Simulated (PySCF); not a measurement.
# At⁶⁵⁺: ionisation energy

At⁶⁵⁺ [Ar] 3d2 [3d3/2^2, M_J = 2] → At⁶⁶⁺ [Ar] 3d1 [3d3/2^1, M_J = 3/2], as a difference of total energies. Calculation: PySCF 2.14, in an uncontracted even-tempered set (15 s from 22 bohr⁻², ratio 2.8; 13 p from 29 bohr⁻², ratio 2.8; 8 d from 29 bohr⁻², ratio 2.8; 3 f from 89 bohr⁻², ratio 3); the two-component X2C-1e Hamiltonian. Correlated levels: [Ne] frozen; the 78 highest virtual spinors dropped. "Screened" scales the spin-orbit matrix elements by Boettger's factors to mimic the two-electron term; Breit and QED terms are absent.

```json
{"method": "GHF (spin-free)", "ionisation energy (eV)": "7331.8"}
{"method": "GMP2 (spin-free)", "ionisation energy (eV)": "7331.3"}
{"method": "GHF (screened spin-orbit)", "ionisation energy (eV)": "7413.0"}
{"method": "GMP2 (screened spin-orbit)", "ionisation energy (eV)": "7412.7"}
```

Breit and QED terms and the two-electron picture change are absent.

The spin-free rows relax to the high-spin LS determinant and lack the spin-orbit shift.

The labels give the starting determinants; with spin-orbit coupling the two ends relaxed to ⟨J²⟩ = 6.00, ⟨L²⟩ = 10.10, ⟨S²⟩ = 1.57 and ⟨J²⟩ = 3.75, ⟨L²⟩ = 6.11, ⟨S²⟩ = 0.86.

For comparison: 7410 ± 30 eV (theoretical estimate listed by NIST; NIST Atomic Spectra Database, ionization energies).
